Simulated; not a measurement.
Results of a calculation; reference values are marked as such.
Question: The mean radii <r> (bohr) of the occupied orbitals of an atom or ion are listed with their occupations. Level of theory: non-relativistic Kohn-Sham, PBEsol, spin-polarised, spherical densities, point nucleus (a radial shooting solver on a logarithmic mesh with Libxc functionals).

orbital  occ.      <r>
1s down     1  0.01559
1s up       1  0.01559
2s up       1  0.06510
2s down     1  0.06510
2p up       3  0.05486
2p down     3  0.05486
3s up       1   0.1614
3s down     1   0.1614
3p up       3   0.1529
3p down     3   0.1528
3d up       5   0.1321
3d down     5   0.1321
4s up       1   0.3413
4s down     1   0.3412
4p up       3   0.3397
4p down     3   0.3396
4d up       5   0.3339
4d down     5   0.3338
4f up       7   0.3167
4f down     7   0.3166
5s up       1   0.6941
5s down     1   0.6926
5p up       3   0.7200
5p down     3   0.7185
5d up       5   0.7895
5d down     5   0.7881
6s up       1    1.533
6s down     1    1.556
6p up       3    1.701
6p down     3    1.733
5f up       7    1.067
5f down     1    1.086

Name the element and its charge. Open shells, if any, are filled with parallel spins first.

Answer: Z = 97, berkelium, charge +3: Bk3+ in [Rn] 5f8. The 1s radius gives Z: for a bare nucleus <r> = 1.5/Z, 0.01546 bohr for Z = 97, and screening makes it slightly larger (0.01559 here). The occupations add up to 94, and the charge is Z minus that.

Run time: the run behind this took 0.25 s on one thread (processor not recorded).
